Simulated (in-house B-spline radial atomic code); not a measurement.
**RPA and G0W0 on SCAN: Og7+**

Configuration [Rn] 5f14 6d10 7s1, highest spin, mean-field start SCAN. Computed with an all-electron radial atomic-structure program (B-spline basis): all electrons, scalar-relativistic (spin-free one-electron X2C), finite nucleus, each spin shell either full or empty, empty states to l = 9 with an (l + 1/2)⁻⁴ tail; G0W0 by contour deformation at full frequency.

The configuration is carried over from the isoelectronic series.

Without the two-electron picture change, the correlation of inner shells comes somewhat too large for so heavy an element.

Command:
```bash
python run_gw.py task.json out
```
Settings (radii: box in bohr, nucleus in fm):
```
Z                        118
electrons                111
configuration            [Rn] 5f14 6d10 7s1
hamiltonian              x2c
method                   scan,scan
lmax                     9
rms_radius               6.13519
spin_polarised           True
box_radius               8.41
intervals                65
```

Run time, properties included: 19 s on 1 thread of Arm Neoverse N1 (shared host).

Energies (hartree):

```csv
term,value
mean-field total,-54315.65525
Hartree-Fock functional on these orbitals,-54296.75025
direct second order,-12.538
second-order exchange,3.0054
SOSEX correction,2.8712
```

(1) What is the RPA correlation energy, and what remains with SOSEX?

Quasi-particle levels (eV):

```
  level  occupied  mean field  Σx - vxc     Σc  QP weight     G0W0
  7s up       yes     -101.21     -4.95      ?          ?        ?
6d down       yes     -113.85     -7.41  -0.75      0.943  -122.01
  6d up       yes     -114.31     -7.92  -0.62      0.925  -122.85
7s down        no      -99.48      8.27  -2.99      0.969   -94.20
```

G0W0 = mean field + (Σx - vxc) + Σc, with Σc (partial-wave tail included) taken at the quasi-particle energy. Only the outer levels were computed. Levels of low weight are left out.

(2) Where does G0W0 put 7s up?

Results:

(1) RPA gives -11.191 hartree (-2.74 eV per electron); RPA + SOSEX gives -8.3201, and the second-order doubles -9.5328 hartree (no singles). RPA lacks exchange-type terms and so overcorrelates at short range.

(2) At -108.09 eV, with Σc = -1.93 eV and a quasi-particle weight of 0.968.
